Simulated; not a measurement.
Ideal-gas functions of `C[CH2][In][F]` radical at 400 K and 1 bar, from a frequency run at PBE0-D4/def2-TZVP.

Molar mass 162.88 g/mol, point group C1 (symmetry number 1), electronic degeneracy 2, moments of inertia 83.916, 185.425, 256.831 u Å². Harmonic wavenumbers (cm⁻¹, unscaled): 38, 88, 181, 206, 327, 527, 609, 885, 912, 1025, 1097, 1229, 1401, 1452, 1480, 1486, 3020, 3084, 3097, 3129, 3164.

Use S(trans) = R[1.5 ln M + 2.5 ln T − 1.1517]; rotational temperatures θ = 24.2544 K / I; S(rot) = R[ln(√π/σ · √(T³/θAθBθC)) + 1.5]; for each mode x = 1.438777 ν̃/T, S = R[x/(eˣ − 1) − ln(1 − e⁻ˣ)] and H = RT x/(eˣ − 1); 1 cm⁻¹ = 0.0119627 kJ/mol; R = 8.31446 J/(mol·K).

By hand: the entropy, in J/(mol·K).

Translation 178.5. Rotation: θ = 0.289, 0.1308, 0.0944 K, giving 115.4. Vibration, mode by mode: 24.87, 17.91, 12.03, 10.99, 7.43, 4.14, 3.28, 1.50, 1.38, 1.00, 0.81, 0.55, 0.33, 0.28, 0.26, 0.25, 0.00, 0.00, 0.00, 0.00, 0.00, in all 87.0. Electronic 5.8. Sum 386.7 J/(mol·K).

By hand: H − E and G − E in kJ/mol, counted from the electronic energy.

Zero-point energy ½ × 28437 × 0.0119627 = 170.1; thermal vibration 16.3; translation, rotation and pV give 4 RT = 13.3. H − E = 199.7 kJ/mol, and G − E = 199.7 − 400 × 386.7/1000 = 45.0 kJ/mol.

Vibration gives 22 % of the entropy, 42.8 J/(mol·K) of it from the modes under 150 cm⁻¹: soft modes count most, and the harmonic formula is weakest for them. The sum counts one conformer and one mirror image; others add a mixing term.

Wall times of runs on this molecule (9 atoms): PBE0-D4/def2-TZVP relaxation, 46 s; PBE0-D4/def2-TZVP vibrational analysis, 2.1 min. They ran on 4 threads of Intel Xeon at 2.8 GHz. The hosts were shared, so the times are rough. The program was a development build.
